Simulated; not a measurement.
`O=CO[SiH2]CO` → `C=C[Si](O)(O)O`  (isomerisation)

Gas-phase electronic energies from the program, PBE0-D4/def2-TZVP geometries. CBS: MP2 limit from def2 TZ/QZ plus the TZ coupled-cluster correction, frozen cores. Functionals use def2-TZVPP. Each species was taken in one conformer, which may not be the lowest.

```
         species  PBE0 energy (Eh)
  `O=CO[SiH2]CO`        -594.70408
`C=C[Si](O)(O)O`        -594.82050
```

Work out ΔE.

ΔE = (-594.82050) − (-594.70408) = -0.11642 Eh = -3.17 eV. CCSD(T)/CBS gives -3.52 eV.

Largest T1 diagnostic among the species: 0.014.

From PBE to PBE0 (25 % exact exchange), in def2-TZVPP and without D4, ΔE moves by −0.18 eV. In def2-TZVPP, CCSD(T) changes the Hartree–Fock value by −0.05 eV (the triples alone add +0.04 eV) and MP2 changes it by −0.17 eV.

Wall times of runs on species here: CCSD(T)/def2-TZVPP single point (2 runs), 5.6 to 6.3 min each. They ran on 4 threads of Arm Neoverse V1 or Arm Neoverse V2. Shared hosts; development build.
